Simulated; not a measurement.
`C[N](C)[Zn][Br]` + HBr → `[Br][Zn][Br]` + `CNC` at 400 K and 1 bar (ligand exchange at a Zn–N bond).

Calculated with an electronic-structure code (gas phase, PBE0-D4/def2-TZVP geometries, no zero-point term in ΔE). CCSD(T)/CBS is the MP2 limit (def2-TZVPP, def2-QZVPP) plus CCSD(T) − MP2 in def2-TZVPP, frozen cores. For Br outer-core shells are correlated without core-valence functions, which leaves a few kJ/mol of doubt a bond. Scalar relativity is left out up to krypton. One conformer a species, not always the lowest.

```tsv
species	CCSD(T)/CBS energy (Eh)	H − E (kJ/mol)	S (J/(mol·K))
`C[N](C)[Zn][Br]`	-4486.16677	250.2	412.9
HBr	-2573.91920	27.6	207.2
`[Br][Zn][Br]`	-6925.13790	25.7	317.7
`CNC`	-135.00321	264.6	293.2
```

H − E and S are ideal-gas, rigid-rotor, harmonic terms from PBE0-D4/def2-TZVP, for one conformer and one mirror image of each species. 1 Eh = 2625.50 kJ/mol, R = 8.31446 J/(mol·K).

Question: By hand: ΔE, ΔH, ΔS and ΔG.

Answer: ΔE = (-6925.13790) + (-135.00321) − (-4486.16677) − (-2573.91920) = -0.05514 Eh = -144.8 kJ/mol. Δ(H − E) = 25.7 + 264.6 − 250.2 − 27.6 = 12.5, so ΔH = -132.3 kJ/mol. ΔS = 317.7 + 293.2 − 412.9 − 207.2 = -9.2 J/(mol·K). ΔG = -132.3 − 400 × (-9.2)/1000 = -128.6 kJ/mol.

Question: By hand: the equilibrium constant, and the temperature at which ΔG would vanish if ΔH and ΔS stayed fixed.

Answer: log₁₀ K = −ΔG/(RT ln 10) = 16.8. ΔG = 0 at ΔH/ΔS = 14380 K, far beyond where these terms or the molecules hold.

The number of gas molecules stays the same, so ΔS is small and ΔH decides. A doubt of 5 kJ/mol in ΔE shifts log₁₀ K by 0.7 here. Other conformers and mirror images would add mixing entropy, several J/(mol·K) or more a flexible species. Modes under 60 cm⁻¹, often nearly free rotors, make the harmonic entropy too high. These are equilibria of isolated gas molecules and say nothing of rates. Largest T1 diagnostic: 0.013 (customary marks: 0.02 for closed shells, 0.045 for open ones).

Wall times of runs on species here (2 to 11 atoms): PBE0-D4/def2-TZVPP single point (4 runs), 0.5 to 9 s each on 2 threads, plus one NVIDIA H100 GPU for one of the runs; MP2/def2-QZVPP single point, 12 s on 2 threads; CCSD(T)/def2-TZVPP single point (2 runs), 0.89 to 26 s each on 2 threads; PBE0-D4/def2-TZVP vibrational analysis (4 runs), 3.5 s to 6.3 min each on 2 threads, plus one NVIDIA H100 GPU for one of the runs. The processor was AMD EPYC 7R13 (where recorded). Some hosts and some GPUs were shared with other jobs. The program was a development build.
